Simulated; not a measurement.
All-electron atom: Po LVI in [Ar] 3d10 4s1.

Calculated with a radial shooting solver on a logarithmic mesh with Libxc functionals: scalar-relativistic Kohn-Sham, r2SCAN, spin-unpolarised, spherical densities, finite nucleus; meta-GGA in the generalised Kohn-Sham scheme; Fermi nuclear charge, rms radius 5.5628 fm.

Energy parts (eV):
| part | energy |
|---|---|
| total | -538202.37 |
| kinetic | 620065.92 |
| electron-nucleus | -1240890.75 |
| Hartree | 90294.41 |
| exchange-correlation | -7671.95 |

Orbitals (lengths in bohr, moments of r in powers of bohr; <r^-3> diverges for s and p1/2; r(90%) holds 90 % of the orbital's charge):
orbital	occ.	eigenvalue (eV)	<r^-3>	r(90%)	<1/r>	<r>
1s	2	-96519.90	-	0.0285	105.2	0.01554
2s	2	-20007.64	-	0.102	24.80	0.06523
2p	6	-17535.52	32760	0.0971	21.59	0.05950
3s	2	-7075.145	-	0.242	9.381	0.1654
3p	6	-6360.972	8069	0.248	8.465	0.1666
3d	10	-5684.605	969.6	0.231	7.921	0.1502
4s	1	-3500.062	-	0.459	4.648	0.3254

The highest occupied level is 4s at -3500.1 eV. Summed over all electrons, <r^2> = 0.6731 bohr^2, which gives a Langevin (diamagnetic) susceptibility term of -0.533 x 10^-6 cm^3/mol. The electron density at the nucleus is 3.479e+06 e/bohr^3 (large components only).

Cost: the run behind this took 0.07 s of wall time on one thread (processor not recorded).
